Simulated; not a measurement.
Reactions of C₃H₆S₂, SMILES `CCSC=S`.

Computed with an electronic-structure code on PBE0-D4/def2-TZVP structures; ΔE is electronic, products minus reactants. CCSD(T)/CBS is the MP2 limit (def2-TZVPP, def2-QZVPP) plus CCSD(T) − MP2 in def2-TZVPP, frozen cores. This one scheme is used for every species, atoms too. No spin–orbit coupling; open shells (•) take unrestricted orbitals. Spin–orbit coupling would lower the free atoms: a little for C, S. def2 core potentials past Kr. For Ge, Te outer-core shells are correlated without core-valence functions, so the limit isn't a true one: a few kJ/mol of doubt a bond, and 10 to 20 or more in all where bonds break to atoms. Scalar relativity is left out up to krypton. Each species was taken in one conformer, which may not be the lowest.

(1) Order these by ΔE at CCSD(T)/CBS, lowest first. (An estimate is asked.)
A. `CCSC=S` → 3 C• + 6 H• + 2 S•
B. `CCSC=S` → `CSC=S` + `[CH2]` (triplet)
C. `CCSC=S` + `OC(=S)[TeH]` → `COC(=S)[TeH]` + `CSC=S`
D. `CCSC=S` + `NCS` → `CCSCN` + `S=CS`
E. `CCSC=S` + H₂ → `CSC=S` + CH₄
F. `CCSC=S` + `O=CO` → `O=COC=S` + `CCS`
G. `CCSC=S` → `S=CCCS`
H. `CCSC=S` + `C[O][GeH]([SH])[Cl]` → `C[O][GeH]([Cl])[S]C` + `CSC=S`

Largest T1 diagnostic: 0.018, for `O=COC=S`.

Answers

(1) E (-62.4 kJ/mol), D (-6.6 kJ/mol), H (+14.5 kJ/mol), G (+24.9 kJ/mol), C (+42.5 kJ/mol), F (+53.2 kJ/mol), B (+440.7 kJ/mol), A (+4110.0 kJ/mol).

Wall-clock times of runs on species here (2 to 14 atoms): PBE0-D4/def2-TZVPP single point (16 runs), 0.05 to 6.5 s each on 2 to 4 threads, plus one NVIDIA H100 GPU for one of the runs; PBE0-D4/def2-TZVP vibrational analysis (10 runs), 0.15 s to 2 min each on 2 to 4 threads. They ran on various AMD EPYC, Arm Neoverse and Intel Xeon processors (where recorded). Some hosts and some GPUs were shared, so the times are rough. The program was a development build.
